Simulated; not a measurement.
Am III, 93 electrons, occupied as [Rn] 5f6.5 7s0.5 (fractional occupations, a model configuration). Calculated with a radial shooting solver on a logarithmic mesh with Libxc functionals: scalar-relativistic Kohn-Sham, BLYP, spin-polarised, spherical densities, point nucleus; open shells are filled with parallel spins first (spin-orbit coupling, left out, can overturn this in heavy ions).

Unscreened Slater integrals over Kohn-Sham orbitals (cm^-1). They are taken over the spin-up orbitals.

| integral | value |
|---|---|
| F0(7s,7s) | 59004 |
| F0(7s,5f) | 73649 |
| G3(7s,5f) | 5176.1 |
| F0(7s,6p) | 71207 |
| G1(7s,6p) | 7942.3 |
| F0(7s,6s) | 73119 |
| G0(7s,6s) | 3258.5 |
| F0(5f,5f) | 157370 |
| F2(5f,5f) | 77335 |
| F4(5f,5f) | 50136 |
| F6(5f,5f) | 36671 |
| F0(5f,6p) | 129130 |
| F2(5f,6p) | 58249 |
| G2(5f,6p) | 40146 |
| G4(5f,6p) | 29320 |
| F0(5f,6s) | 148470 |
| G3(5f,6s) | 48077 |
| F0(6p,6p) | 115950 |
| F2(6p,6p) | 63346 |
| F0(6p,6s) | 127010 |
| G1(6p,6s) | 78368 |
| F0(6s,6s) | 143680 |

Derived for the open shells (J is the average intra-shell exchange parameter used in DFT+U). 5f: F4/F2 = 0.648, F6/F2 = 0.474, J = (286 F2 + 195 F4 + 250 F6)/6435 = 6381 cm^-1.

The run behind this needed 0.52 s on one thread (processor not recorded).
